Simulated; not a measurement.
Computed with an electronic-structure code on PBE0-D4/def2-TZVP structures; ΔE is electronic, products minus reactants. CCSD(T)/CBS adds triple-zeta CCSD(T) − MP2 to the extrapolated MP2 energy (def2 sets, frozen cores). This one scheme is used for every species. DFT in def2-TZVPP. B3LYP here is the variant with VWN-RPA as its local correlation; programs differ in this. For Br outer-core shells are correlated without core-valence functions, which leaves a few kJ/mol of doubt a bond. Scalar relativity is left out up to krypton. Each species was taken in one conformer, which may not be the lowest.

Reaction (ligand exchange at a Zn–F bond): `[F][Zn][Br]` + dimethylamine → `C[N](C)[Zn][Br]` + H–F

```json
{"level": "CAM-B3LYP-D4", "ΔE (kcal/mol)": "15.5", "difference from CCSD(T)/CBS": "1.2"}
{"level": "ωB97M-V", "ΔE (kcal/mol)": "15.0", "difference from CCSD(T)/CBS": "0.7"}
{"level": "PBE", "ΔE (kcal/mol)": "14.8", "difference from CCSD(T)/CBS": "0.5"}
{"level": "r2SCAN", "ΔE (kcal/mol)": "15.2", "difference from CCSD(T)/CBS": "0.9"}
{"level": "B3LYP", "ΔE (kcal/mol)": "16.9", "difference from CCSD(T)/CBS": "2.6"}
{"level": "r2SCANh", "ΔE (kcal/mol)": "15.2", "difference from CCSD(T)/CBS": "0.9"}
{"level": "r2SCAN0", "ΔE (kcal/mol)": "15.2", "difference from CCSD(T)/CBS": "0.9"}
{"level": "CAM-B3LYP", "ΔE (kcal/mol)": "16.8", "difference from CCSD(T)/CBS": "2.5"}
{"level": "HF/def2-TZVPP", "ΔE (kcal/mol)": "21.3", "difference from CCSD(T)/CBS": "7.0"}
{"level": "MP2/def2-QZVPP", "ΔE (kcal/mol)": "12.3", "difference from CCSD(T)/CBS": "-2.0"}
{"level": "CCSD(T)/CBS", "ΔE (kcal/mol)": "14.3", "difference from CCSD(T)/CBS": "0"}
```

(1) What do rigid-rotor, harmonic-oscillator terms from PBE0-D4/def2-TZVP frequencies (298.15 K, 1 bar) make of the CCSD(T)/CBS value? (Best estimate.)

Largest T1 diagnostic among the species: 0.014.

Answers

(1) Computed: ΔZPE = -2.4 kcal/mol, ΔH = +12.9 kcal/mol, ΔS = -1 J/(mol·K), ΔG = +13.0 kcal/mol.

The D4 term adds −2.1 kcal/mol with B3LYP and −1.2 kcal/mol with PBE0; it sums over pairs of atoms, weighted by their polarisabilities, and B3LYP, whose exchange is more repulsive, gets the larger term. Leaving LDA and LC-ωPBE aside and taking each functional with its dispersion term where it has one, the values, not all of them listed here, spread over 3.6 kcal/mol, from PBE-D4 to B97M-V. LDA lies −4.3 kcal/mol from PBE without D4. At CCSD(T), def2-SVP lies +1.1 kcal/mol from the extrapolated value and def2-TZVPP −1.6 kcal/mol.

Wall times of runs on species here (2 to 11 atoms): CCSD(T)/def2-QZVPP single point, 0.75 s on 2 threads; PBE-D4/def2-TZVPP single point (4 runs), 0.2 to 7.5 s each on 2 to 4 threads, plus one NVIDIA H100 GPU for one of the runs; CAM-B3LYP-D4/def2-TZVPP single point (4 runs), 0.2 to 12 s each on 2 to 4 threads, plus one NVIDIA H100 GPU for one of the runs; wB97M-V/def2-TZVPP single point (4 runs), 0.55 to 36 s each on 2 to 4 threads, plus one NVIDIA H100 GPU for one of the runs; MP2/def2-QZVPP single point, 12 s on 2 threads; PBE0-D4/def2-TZVP vibrational analysis (4 runs), 1.2 s to 6.3 min each on 2 to 4 threads, plus one NVIDIA H100 GPU for one of the runs. The processor was Arm Neoverse V1 (where recorded). Some hosts and some GPUs were shared, so the times are rough. The program was a development build.
